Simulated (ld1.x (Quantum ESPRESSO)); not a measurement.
## Building the ultrasoft potential for As (Z = 33) (PBEsol, fully relativistic).

```
Element                 : arsenic (As)
Generator               : ld1.x (Quantum ESPRESSO) 7.5
Type                    : ultrasoft
Functional              : PBEsol
Relativity              : fully relativistic
Frozen core             : [Ne]
Valence charge          : 23
Reference configuration : 3s2 3p6 3d10 4s2 4p2 (charge +1)
Partial waves           : 3s (bound): rcut 0.85, rcutus 1.00 bohr; 4s (bound): rcut 0.85, rcutus 1.00 bohr; 3p (bound): rcut 0.85, rcutus 0.90 bohr; 4p (bound): rcut 0.85, rcutus 0.90 bohr; 3d (bound): rcut 1.00, rcutus 1.10 bohr; 3d channel at -3.3 Ry: rcut 1.00, rcutus 1.10 bohr
Local potential         : all-electron potential smoothed inside 1.05 bohr (lloc = -1)
Core correction         : none
Augmentation charge     : PSQ, radius 0.85 bohr
```

Open shells are filled in proportion to 2j + 1 (rel_dist='average').

Problem. Is the overlap operator S = 1 + Σ q|β⟩⟨β| positive definite (Bessel basis up to 400 Ry)?

Solution. No: its lowest eigenvalue is -0.032, in the s channel, so the generalised eigenproblem breaks down once the basis is large enough.

Problem. Tests: 3s2 3p6 3d10 4s2 4p3; 3s2 3p6 3d10 4s2 4p1; 3s2 3p6 3d10 4s2 4p0; 3s2 3p6 3d9 4s2 4p3; 3s2 3p6 3d10 4s1 4p3; 3s2 3p6 3d10 4s1 4p0; 3s1 3p6 3d10 4s2 4p3. Which has the largest error in its energy relative to the reference configuration, and how large is it?

Solution. 3s1 3p6 3d10 4s2 4p3, with -79 meV (all-electron minus pseudo) on +191.70 eV.

The ghost test of this file was not conclusive. Its overlap operator is not positive definite in a basis up to 400 Ry (lowest eigenvalue s -0.03), so the file is unfit for use: the generalised eigenproblem breaks down once the basis is large enough, and its test numbers describe a broken file.

Timing: the calculation behind this needed 3.8 s of wall time on one thread (processor not recorded).
